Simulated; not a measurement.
One change: `C[Se]B(F)F` becomes `F[B](F)[AlH2]`.

PBE0-D4/def2-TZVP geometries, multiplicity 1. Each molecule was computed in one conformer, which needn't be the lowest.

Scalar relativity is left out up to krypton. Spin–orbit coupling is left out; it splits and shifts lone-pair levels of the heavy atoms by tenths of an eV.

```tsv
property	`C[Se]B(F)F`
size of the dipole moment (ωB97M-V/def2-TZVPP) / D	1.96
HOMO energy (B3LYP/def2-TZVPP) / eV	-7.06
size of the dipole moment (PBE/def2-TZVPP) / D	1.98
HOMO energy (PBE/def2-TZVPP) / eV	-6.13
HOMO energy (ωB97M-V/def2-TZVPP) / eV	-9.43
LUMO energy (ωB97M-V/def2-TZVPP) / eV	1.73
```

Problem. Give the same properties after the change, and the shifts. (An estimate is asked.)

Solution. The calculation gave: 
| property | `F[B](F)[AlH2]` | shift |
| --- | --- | --- |
| size of the dipole moment (ωB97M-V/def2-TZVPP) / D | 0.95 | -1.01 |
| HOMO energy (B3LYP/def2-TZVPP) / eV | -7.96 | -0.90 |
| size of the dipole moment (PBE/def2-TZVPP) / D | 0.81 | -1.17 |
| HOMO energy (PBE/def2-TZVPP) / eV | -6.86 | -0.73 |
| HOMO energy (ωB97M-V/def2-TZVPP) / eV | -10.30 | -0.87 |
| LUMO energy (ωB97M-V/def2-TZVPP) / eV | -0.40 | -2.13 |

With PBE0 the HOMO falls by 0.86 eV and the LUMO falls by 2.02 eV, so the gap narrows by about 1.16 eV. PBE moves the HOMO by -0.73 eV and ωB97M-V by -0.87 eV. The zero-point energy changes by -66.9 kJ/mol with -6 modes. Dipoles are sizes alone; their direction can turn.

B3LYP here is the variant with VWN-RPA as its local correlation; programs differ in this.

Positive LUMOs are unbound, so they and the gaps depend on the basis.

Wall times of runs on species here (6 to 8 atoms): PBE0-D4/def2-TZVPP single point (2 runs), 2.2 to 2.3 s each; B97M-V/def2-TZVPP single point (2 runs), 6 to 7.5 s each; wB97M-V/def2-TZVPP single point (2 runs), 8.5 to 9 s each; PBE0-D4/def2-TZVP relaxation (2 runs), 22 to 24 s each; PBE0-D4/def2-TZVP vibrational analysis (2 runs), 54 s to 1.8 min each. They ran on 2 to 4 threads of Arm Neoverse V1. The hosts were shared, so the times are rough. The program was a development build.
